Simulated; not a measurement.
HOS, SMILES `[O+]S` (charge 1, multiplicity 3).

Cartesian coordinates (Å):
```xyz
3

O      1.1351    -0.2598     0.0000
S     -0.0968     0.6415     0.0000
H     -1.0383    -0.3817     0.0000
```
Charge +1, spin multiplicity 3.

**Question.** Give the CASSCF energy and the corrected energy for frozen-core SC-NEVPT2@CASSCF(2e,2o)/cc-pVTZ // B3LYP-D3(BJ)/def2-TZVP run with an electronic-structure code.

**Answer.** 
- CASSCF energy = -472.6021 Ha (equal to the ROHF energy, since a triplet with two electrons in two orbitals is a single configuration)
- corrected energy = -472.9558 Ha
